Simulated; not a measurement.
Candidate structures and what became of them. HfO(OH)2. Multiplicity 1 throughout.

The numbers are results of PBE0/def2-TZVP with def2 ECPs, restricted as run, not measurements.

```
                               start  first stationary point                                final structure  point group  ΔE (kcal/mol)
-  ---------------------------------  ----------------------  ---------------------------------------------  -----------  -------------
A                    trigonal planar                 minimum  same bonds, pyramidal, angles summing to 338°           Cs            0.0
B                           T-shaped                 minimum  same bonds, pyramidal, angles summing to 338°           Cs            0.0
C  pyramidal, angles summing to 284°                 minimum  same bonds, pyramidal, angles summing to 338°           Cs            0.0
D                           T-shaped                 minimum  same bonds, pyramidal, angles summing to 338°           Cs            0.0
```

ΔE is the electronic energy of the final structure above the lowest one found. Bonds are judged by distance (1.2 times the sum of covalent radii, 1.32 for bridging hydrogen, 1.5 where pieces are held stiffly; atoms across a flat four-ring of two O, N, S or halogen bridges, and doubly bridged s-block atoms, are not joined). An optimiser finds the nearest stationary point, so a lower structure may exist.
Spin–orbit coupling is left out, which matters for heavy atoms.
B, D: The run left the plane of its flat start without a push: numerical noise or an electronic solution of lower symmetry broke it.
